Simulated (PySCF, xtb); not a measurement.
Ga2(mu-AsH2)2(H)4 (As₂Ga₂H₈), SMILES [GaH2][AsH2].[GaH2][AsH2] (of the two monomers; the molecule is their bridged dimer), neutral, multiplicity 1.

GFN2-xTB in xtb 6.7.1 at its own geometry gives an orbital gap of 3.73 eV and a dipole moment of 0.70 D.

Geometry: r2SCAN-D4/def2-SVP. The isomer is the one that the SMILES or the coordinates give; other isomers of the formula were not compared.

Task: What does HF/def2-TZVP (PySCF) give? (An estimate is asked for; the answer gives what the named calculation found.)

Result: gap 11.00 eV (levels -9.27 and 1.74 eV), dipole 0.69 D.
